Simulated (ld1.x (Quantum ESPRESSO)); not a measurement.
**Fm (Z = 100) TM: all-electron and pseudo phase curves**

fermium, norm-conserving Troullier–Martins (Kleinman–Bylander form), made with ld1.x (Quantum ESPRESSO) 7.5 (LDA (PZ), scalar-relativistic). Core [Xe] 4f14 5d10, reference 5f12 6s2 6p6 6d0 7s1.5 7p0.5. Waves: 6p (bound): rc 2.40 bohr; 6d (bound, empty): rc 2.75 bohr; 5f (bound): rc 1.10 bohr; 6s (bound): rc 1.20 bohr. Local part: the s channel. Core correction: a·sin(br)/r model core, default radius (core density twice the valence density).

Occupied shells without a wave of their own: 7p, 7s. They enter only through the test configuration that unscreens the potential, and ld1.x also counts them in the model core charge.

The phase is arctan(r·u′/u) with u = r·R(r), unwrapped; energies in Ry, scanned from -7 to 5 Ry. A pole is an energy at which the radial function vanishes at the test radius. The pseudo phase is shifted by a multiple of π to meet the all-electron one at the reference energy, and phase errors are pseudo minus all-electron; the curves can meet again beyond the range given. Levels narrower than the energy grid can be missing from the lists of poles.

Q: For each channel, where are the poles, and over which energies does the pseudopotential scatter like the atom?

A:

```tsv
channel	radius (bohr)	reference energy (Ry)	poles, all-electron	poles, pseudo	unbroken range about the reference energy with phases within 0.05 rad	phase error 1 Ry above the reference energy (rad)
s	3.01	-4.51	-4.49, 1.81	-4.49, 1.73	below -0.2	-0.000
p	3.01	-1.92	-1.78, 3.71	-1.78, 3.33	below 0.4	-0.002
d	3.01	-0.10	0.83	0.82	below 2.4	-0.002
f	3.01	-0.45	-0.41, 3.77	-0.41, 3.83	the whole range	+0.001
```

ld1.x takes every shell without a wave as core, so the model core holds the 7p, 7s electrons as well and exchange and correlation see them twice. This cancels in the reference configuration, but the file is broken for other ones, and its errors say nothing about a proper core correction.

Phases in the d channel:

| E (Ry) | all-electron | pseudo |
| --- | --- | --- |
| -7.00 | 1.443 | 1.443 |
| -6.74 | 1.441 | 1.441 |
| -6.48 | 1.438 | 1.438 |
| -6.22 | 1.435 | 1.435 |
| -5.96 | 1.432 | 1.432 |
| -5.70 | 1.429 | 1.429 |
| -5.44 | 1.425 | 1.425 |
| -5.18 | 1.422 | 1.422 |
| -4.92 | 1.418 | 1.417 |
| -4.66 | 1.413 | 1.413 |
| -4.40 | 1.408 | 1.408 |
| -4.14 | 1.403 | 1.403 |
| -3.88 | 1.397 | 1.397 |
| -3.62 | 1.390 | 1.390 |
| -3.36 | 1.383 | 1.383 |
| -3.10 | 1.374 | 1.374 |
| -2.84 | 1.364 | 1.364 |
| -2.58 | 1.352 | 1.352 |
| -2.32 | 1.338 | 1.338 |
| -2.06 | 1.321 | 1.321 |
| -1.80 | 1.300 | 1.300 |
| -1.54 | 1.271 | 1.271 |
| -1.28 | 1.232 | 1.231 |
| -1.02 | 1.172 | 1.171 |
| -0.76 | 1.069 | 1.069 |
| -0.50 | 0.851 | 0.850 |
| -0.24 | 0.230 | 0.229 |
| 0.02 | -0.836 | -0.836 |
| 0.28 | -1.291 | -1.292 |
| 0.54 | -1.468 | -1.469 |
| 0.80 | -1.563 | -1.565 |
| 1.06 | -1.627 | -1.631 |
| 1.32 | -1.680 | -1.685 |
| 1.58 | -1.730 | -1.737 |
| 1.84 | -1.783 | -1.795 |
| 2.10 | -1.849 | -1.869 |
| 2.36 | -1.940 | -1.978 |
| 2.62 | -2.085 | -2.171 |
| 2.88 | -2.362 | -2.581 |
| 3.14 | -2.938 | -3.367 |
| 3.40 | -3.687 | -3.997 |
| 3.66 | -4.119 | -4.282 |
| 3.92 | -4.325 | -4.425 |
| 4.18 | -4.439 | -4.509 |
| 4.44 | -4.510 | -4.565 |
| 4.70 | -4.560 | -4.605 |
| 4.96 | -4.596 | -4.637 |

Timing: the calculation behind this needed 3.1 s (wall time) on one thread (processor not recorded).
